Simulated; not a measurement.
`B[SiH](Cl)Br` + NH₃ → `BN` + `Cl[SiH2]Br` at 700 K and 1 bar (cleavage of the B–Si bond).

Computed with an electronic-structure code on PBE0-D4/def2-TZVP structures; ΔE is electronic, products minus reactants. CCSD(T)/CBS is the MP2 limit (def2-TZVPP, def2-QZVPP) plus CCSD(T) − MP2 in def2-TZVPP, frozen cores. This one scheme is used for every species. For Br outer-core shells are correlated without core-valence functions, which leaves a few kJ/mol of doubt a bond. Scalar relativity is left out up to krypton. Close contacts that the SMILES don't draw, and that count in the energies: Br···B 2.50 Å in `B[SiH](Cl)Br`.

| species | CCSD(T)/CBS energy (Eh) | H − E (kJ/mol) | S (J/(mol·K)) |
| --- | --- | --- | --- |
| `B[SiH](Cl)Br` | -3348.83268 | 148.5 | 433.7 |
| NH₃ | -56.50880 | 116.9 | 226.5 |
| `BN` | -81.93499 | 163.7 | 282.2 |
| `Cl[SiH2]Br` | -3323.46904 | 97.6 | 369.7 |

H − E and S are ideal-gas, rigid-rotor, harmonic terms from PBE0-D4/def2-TZVP, for one conformer and one mirror image of each species. 1 Eh = 2625.50 kJ/mol, R = 8.31446 J/(mol·K).

Q: By hand: ΔE, ΔH, ΔS and ΔG.

A: ΔE = (-81.93499) + (-3323.46904) − (-3348.83268) − (-56.50880) = -0.06255 Eh = -164.2 kJ/mol. Δ(H − E) = 163.7 + 97.6 − 148.5 − 116.9 = -4.1, so ΔH = -168.3 kJ/mol. ΔS = 282.2 + 369.7 − 433.7 − 226.5 = -8.3 J/(mol·K). ΔG = -168.3 − 700 × (-8.3)/1000 = -162.5 kJ/mol.

Q: By hand: the equilibrium constant, and the temperature at which ΔG would vanish if ΔH and ΔS stayed fixed.

A: log₁₀ K = −ΔG/(RT ln 10) = 12.1. ΔG = 0 at ΔH/ΔS = 20277 K, far beyond where these terms or the molecules hold.

The number of gas molecules stays the same, so ΔS is small and ΔH decides. A doubt of 5 kJ/mol in ΔE shifts log₁₀ K by 0.4 here. Other conformers and mirror images would add mixing entropy, several J/(mol·K) or more a flexible species. These are equilibria of isolated gas molecules and say nothing of rates. Largest T1 diagnostic: 0.012 (customary marks: 0.02 for closed shells, 0.045 for open ones).

Wall-clock times of runs on species here (4 to 7 atoms): PBE0-D4/def2-TZVPP single point (4 runs), 0.46 to 3.7 s each; CCSD(T)/def2-TZVPP single point (4 runs), 1.6 s to 1.7 min each; PBE0-D4/def2-TZVP relaxation (4 runs), 2.4 to 40 s each; CCSD(T)/def2-QZVPP single point (2 runs), 10 to 18 s each; MP2/def2-QZVPP single point (2 runs), 11 to 21 s each; PBE0-D4/def2-TZVP vibrational analysis (4 runs), 7.5 s to 2.4 min each. They ran on 2 threads of AMD EPYC 7R13 or Arm Neoverse V2 (where recorded). Some hosts were shared, and the program was a development build.
